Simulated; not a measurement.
The numbers below are computed, except where a source is named.
The curium ion Cm94+, configuration [He] (the NIST ground configuration). Level of theory: scalar-relativistic Kohn-Sham, PBEsol, spin-polarised, spherical densities, finite nucleus; Fermi nuclear charge, rms radius 5.8153 fm (a radial shooting solver on a logarithmic mesh with Libxc functionals).

Radial electron density D(r) = 4 pi r^2 rho(r):

r (bohr)   D(r) (e/bohr)
0.0006267          12.65
0.0007532          16.12
0.0009054          20.43
0.001097           25.97
0.001319           32.43
0.001585           40.14
0.001905           49.17
0.00229            59.47
0.002753           70.86
0.003309           82.92
0.004009           95.48
0.004819           106.4
0.005793           115.0
0.006963           119.7
0.00837            119.0
0.01006            112.2
0.01209            99.04
0.01465            80.00
0.01761            59.19
0.02117            39.09
0.02545            22.51
0.03059            11.00
0.03677            4.411
0.0442             1.395
0.05355           0.3091
0.06437          0.05127
0.07737         0.005609
0.093          0.0003723

D(r) has 1 maximum, at r = 0.00748 bohr.

Run time: the run behind this needed 0.06 s on one thread (processor not recorded).
